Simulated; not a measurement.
Values are calculated unless marked as measured or tabulated.
Neutral mendelevium, configuration [Rn] 5f(up 6.5, down 6.5) 7s2 (fractional occupations, a model configuration).

Code: a radial shooting solver on a logarithmic mesh with Libxc functionals. Model: scalar-relativistic Kohn-Sham, PBE, spin-polarised, spherical densities, point nucleus.

Energy parts (hartree):
part                       energy
total                 -35654.0055
kinetic                44093.9113
electron-nucleus      -92273.7155
Hartree                13087.3087
exchange-correlation    -561.5101

Orbitals (lengths in bohr, moments of r in powers of bohr):
orbital  occ.  eigenvalue (hartree)      <r>
1s          2             -5390.859  0.01176
2s          2             -1045.896  0.04938
2p          6             -834.0036  0.04751
3s          2             -271.5765   0.1278
3p          6             -214.0740   0.1346
3d         10             -171.8211   0.1231
4s          2             -72.72853   0.2743
4p          6             -54.05562   0.3003
4d         10             -37.95275   0.3102
4f         14             -21.77234   0.2995
5s          2             -16.73183   0.5552
5p          6             -10.73703   0.6321
5d         10              -5.19999   0.7294
5f         13              -0.19793    1.090
6s          2              -2.27892    1.227
6p          6              -0.92818    1.588
7s          2              -0.15017    3.806

The highest occupied level is 7s at -4.086 eV. The density falls to 0.001 e/bohr^3 at r = 4.98 bohr. Summed over all electrons, <r^2> = 86.21 bohr^2, which gives a Langevin (diamagnetic) susceptibility term of -68.3 x 10^-6 cm^3/mol.

Run time: the calculation behind this took 0.55 s of wall time on one thread (processor not recorded).
